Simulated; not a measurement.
The berkelium ion Bk25+, configuration [Xe] 4f14 5d4. Method: Dirac Kohn-Sham, PBE, spin-unpolarised, spherical densities, point nucleus; open shells are shared between the two j in proportion to 2j + 1; computed with a radial shooting solver on a logarithmic mesh with Libxc functionals.

Unscreened Slater integrals over Kohn-Sham orbitals (hartree). Large and small components are both included. Empty in this configuration: 6s1/2.

\begin{tabular}{lr}
integral & value \\ \hline
F0(5d5/2,5d5/2) & 1.2754 \\
F2(5d5/2,5d5/2) & 0.67774 \\
F4(5d5/2,5d5/2) & 0.46917 \\
F0(5d5/2,5d3/2) & 1.2905 \\
F2(5d5/2,5d3/2) & 0.68479 \\
G2(5d5/2,5d3/2) & 0.68199 \\
G4(5d5/2,5d3/2) & 0.47222 \\
F0(5d5/2,5p3/2) & 1.3200 \\
F2(5d5/2,5p3/2) & 0.70112 \\
G1(5d5/2,5p3/2) & 0.88690 \\
G3(5d5/2,5p3/2) & 0.56648 \\
F0(5d5/2,5p1/2) & 1.3738 \\
G3(5d5/2,5p1/2) & 0.52591 \\
F0(5d5/2,6s1/2) & 1.0115 \\
G2(5d5/2,6s1/2) & 0.17480 \\
F0(5d3/2,5d3/2) & 1.3065 \\
F2(5d3/2,5d3/2) & 0.69362 \\
F0(5d3/2,5p3/2) & 1.3375 \\
F2(5d3/2,5p3/2) & 0.71277 \\
G1(5d3/2,5p3/2) & 0.90446 \\
G3(5d3/2,5p3/2) & 0.57871 \\
F0(5d3/2,5p1/2) & 1.3948 \\
G1(5d3/2,5p1/2) & 0.87124 \\
F0(5d3/2,6s1/2) & 1.0178 \\
G2(5d3/2,6s1/2) & 0.16093 \\
F0(5p3/2,5p3/2) & 1.3720 \\
F2(5p3/2,5p3/2) & 0.73934 \\
F0(5p3/2,5p1/2) & 1.4353 \\
G2(5p3/2,5p1/2) & 0.72025 \\
F0(5p3/2,6s1/2) & 1.0301 \\
G1(5p3/2,6s1/2) & 0.12193 \\
F0(5p1/2,5p1/2) & 1.5147 \\
F0(5p1/2,6s1/2) & 1.0535 \\
G1(5p1/2,6s1/2) & 0.10214 \\
F0(6s1/2,6s1/2) & 0.88994 \\
\end{tabular}

Cost: the run behind this needed 0.16 s of wall time on one thread (processor not recorded).
